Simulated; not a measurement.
Results at the PBE0-D4/def2-TZVP geometry: HOMO–LUMO gap (ωB97M-V/def2-TZVPP) 14.49 eV; zero-point energy (PBE0-D4/def2-TZVP) 187.0 kJ/mol; HOMO–LUMO gap (B3LYP/def2-TZVPP) 9.90 eV.

Each molecule was computed in one conformer, which needn't be the lowest.

Q: Which molecule gave them?
A. `CC(F)(F)CF`
B. `COC(C)F`
C. `OC(F)(C(F)F)C(F)F`
D. `FC1=CCC1(F)F`

A: C. The others give `COC(C)F`: 13.70, 265.1, 9.21; `CC(F)(F)CF`: 14.61, 212.7, 10.17; `FC1=CCC1(F)F`: 12.08, 168.6, 7.15.

B3LYP here is the variant with VWN-RPA as its local correlation; programs differ in this.

Wall times of runs on species here: PBE0-D4/def2-TZVP vibrational analysis (4 runs), 85 s to 2.9 min each. They ran on 4 to 5 threads of various AMD EPYC and Arm Neoverse processors (where recorded), plus one NVIDIA H100 GPU for one of the runs. Some shared hosts and GPUs; development build.
